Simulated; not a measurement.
Results of a calculation; reference values are marked as such.
Species: Po LIX. Configuration: [Ar] 3d8 (the NIST ground configuration). Code: a radial shooting solver on a logarithmic mesh with Libxc functionals. Model: scalar-relativistic Kohn-Sham, SCAN, spin-polarised, spherical densities, finite nucleus; open shells are filled with parallel spins first (spin-orbit coupling, left out, can overturn this in heavy ions); meta-GGA in the generalised Kohn-Sham scheme; Fermi nuclear charge, rms radius 5.5628 fm.

Unscreened Slater integrals over Kohn-Sham orbitals (cm^-1). They are taken over the spin-up orbitals.

integral,value
"F0(3d,3d)",1342400
"F2(3d,3d)",691320
"F4(3d,3d)",446570
"F0(3d,3p)",1251400
"F2(3d,3p)",601690
"G1(3d,3p)",647250
"G3(3d,3p)",431800
"F0(3d,3s)",1254700
"G2(3d,3s)",515420
"F0(3p,3p)",1199200
"F2(3p,3p)",599280
"F0(3p,3s)",1199900
"G1(3p,3s)",783310
"F0(3s,3s)",1203100

Derived for the open shells (J is the average intra-shell exchange parameter used in DFT+U). 3d: Racah B = F2/49 - 5 F4/441 = 9045 cm^-1, C = 35 F4/441 = 35440 cm^-1, C/B = 3.92, F4/F2 = 0.646, J = (F2 + F4)/14 = 81280 cm^-1.

Timing: the calculation behind this took 0.13 s of wall time on one thread (processor not recorded).
